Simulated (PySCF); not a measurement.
Screening by computed properties: pick the candidate that meets the target.

Species are written as SMILES; each is one conformer at its optimised geometry, gas phase, non-relativistic unless stated; the electronic structure was computed with PySCF and density fitting.

Dipoles, sizes and rotational constants follow the conformer. The torsions of the flexible species, by atom-mapped SMILES:
- `[CH3:1][O:2][C:3]([F:4])([F:5])[Si@@H:6]1[CH2:7][SiH2:8][SiH2:9]1`: C1–O2–C3–F4 -57°, O2–C3–Si6–C7 60°
- `[CH:1]#[C:2][SiH2:3][Si@H:4]1[CH2:5][C@@H:6]([C:7](=[O:8])[OH:9])[CH2:10]1`: C2–Si3–Si4–C5 138°, C5–C6–C7–O8 53°, H–O9–C7–C6 180°
- `[CH3:1][C:2]#[C:3][CH2:4][CH2:5][SiH:6]([CH3:7])[CH3:8]`: C3–C4–C5–Si6 179°, C4–C5–Si6–C7 -176°
- `[CH3:1][c:2]1[cH:3][p:4][cH:5][n:6]1[CH:7]([CH3:8])[CH3:9]`: C5–N6–C7–C8 -62°
- `[H]/[P:1]=[P:2]/[CH2:3][c:4]1[cH:5][cH:6][cH:7][cH:8][cH:9]1`: P1–P2–C3–C4 84°, P2–C3–C4–C5 -90°
- `[CH3:1][CH:2]([CH3:3])[C@@H:4]1[CH2:5][Si@H:6]([CH2:7][F:8])[NH:9]1`: C1–C2–C4–C5 -67°, C5–Si6–C7–F8 178°
- `[CH3:1][CH2:2][P:3]([CH2:4][CH3:5])[CH2:6][CH3:7]`: C1–C2–P3–C4 178°, C2–P3–C4–C5 79°, C2–P3–C6–C7 178°

(1) Wanted: dipole moment below 0.7 D (PBE0/pcSseg-1) and HOMO–LUMO gap above 6.9 eV (PBE0/pcSseg-1), at GFN2-xTB geometries. Which candidate meets both?
A. `[H]/P=P/Cc1ccccc1`
B. `CC#CCC[SiH](C)C`
C. `C#C[SiH2][Si@H]1C[C@@H](C(=O)O)C1`
D. `COC(F)(F)[Si@@H]1C[SiH2][SiH2]1`
E. `Cc1cpcn1C(C)C`

(2) Wanted: smallest rotational constant between 0.64 GHz and 0.8 GHz (GFN2-xTB) and HOMO energy below -7 eV (PBE0/pcSseg-1), at GFN2-xTB geometries. Which candidate meets both?
A. `C#C[SiH2][Si@H]1C[C@@H](C(=O)O)C1`
B. `COC(F)(F)[Si@@H]1C[SiH2][SiH2]1`
C. `CCP(CC)CC`
D. `Cc1cpcn1C(C)C`
E. `CC(C)[C@@H]1C[Si@H](CF)N1`

Results:

(1) B. Computed values:
| species | dipole moment | HOMO–LUMO gap |
| --- | --- | --- |
| CC#CCC[SiH](C)C | 0.55 D | 8.27 eV |
| [H]/P=P/Cc1ccccc1 | 0.76 D | 4.10 eV |
| COC(F)(F)[Si@@H]1C[SiH2][SiH2]1 | 1.38 D | 6.95 eV |
| C#C[SiH2][Si@H]1C[C@@H](C(=O)O)C1 | 2.16 D | 6.84 eV |
| Cc1cpcn1C(C)C | 4.31 D | 6.06 eV |

(2) B. Computed values:
```csv
species,smallest rotational constant,HOMO energy
C#C[SiH2][Si@H]1C[C@@H](C(=O)O)C1,0.479 GHz,-7.45 eV
CC(C)[C@@H]1C[Si@H](CF)N1,0.585 GHz,-6.67 eV
COC(F)(F)[Si@@H]1C[SiH2][SiH2]1,0.691 GHz,-7.74 eV
Cc1cpcn1C(C)C,0.860 GHz,-6.00 eV
CCP(CC)CC,1.032 GHz,-6.45 eV
```

Time and hardware: 7 timed runs behind this (PBE0/pcSseg-1 NMR shielding; inputs of 17 to 23 atoms) took 46 s to 2.3 min of wall time each (median 81 s), on one thread of Arm Neoverse N1 or Intel Xeon at 2.5 GHz (where recorded). Some hosts were shared with other jobs.
